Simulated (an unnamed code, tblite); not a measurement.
Series Nb(Se)X3: gap (eV) at several levels, gas phase, relaxed structures; the unnamed code, xTB through tblite. Core potentials for Nb in the def2 sets, no spin–orbit coupling. Names give formal oxidation states. The structures are stationary points that may keep the symmetry of their start. Remarks come from the PBE and PBE0 runs and from stability tests at other levels; not every state was tested.

```tsv
species	state	geometry	GFN1-xTB	GFN2-xTB	r2SCAN-D4/def2-TZVP	PBE0-D4/def2-SVP	PBE0-D4/def2-TZVP	remarks
NbSeCl3	singlet	PBE0-D4/def2-SVP	1.72	2.24	3.12	4.67	4.61	restricted SCF unstable in HF
NbSeF3	singlet	r2SCAN-D4/def2-SVP	1.80	2.45	3.56	5.11	5.10	–
NbSeBr3	singlet	PBE0-D4/def2-SVP	1.67	2.04	2.96	4.42	4.40	restricted SCF unstable in HF
NbSe(OH)3 (NbSeO3H3)	singlet	r2SCAN-D4/def2-SVP	2.07	2.84	3.94	5.51	5.41	–
NbSe(SMe)3 (C3H9NbS3Se)	singlet	PBE-D4/def2-SVP	1.66	1.83	2.94	4.42	4.40	–
NbSe(OSiH3)3 (NbSi3SeO3H9)	singlet	PBE-D4/def2-SVP	1.69	2.60	3.66	5.19	5.14	–
NbSe(OEt)3 (C6H15NbO3Se)	singlet	r2SCAN-D4/def2-SVP	2.08	3.05	3.93	5.45	5.39	–
```

(1) Estimate the column for PBE-D4/def2-TZVP.

(1) NbSeCl3 2.84; NbSeF3 3.26; NbSeBr3 2.67; NbSe(OH)3 (NbSeO3H3) 3.61; NbSe(SMe)3 (C3H9NbS3Se) 2.66; NbSe(OSiH3)3 (NbSi3SeO3H9) 3.36; NbSe(OEt)3 (C6H15NbO3Se) 3.62.

Over the 7 species that have every level, the mean is 1.81 at GFN1-xTB, 2.44 at GFN2-xTB, 3.15 at PBE-D4/def2-TZVP, 3.44 at r2SCAN-D4/def2-TZVP, 4.97 at PBE0-D4/def2-SVP, 4.92 at PBE0-D4/def2-TZVP. Orbital gaps grow with the share of exact exchange and aren't one observable across functionals.

Timing: PBE-D4/def2-SVP relaxation in the unnamed code (2 runs, 17 atoms), 39 to 55 s each on 4 threads. The hosts were shared, so the times are rough. The unnamed code was a development build.
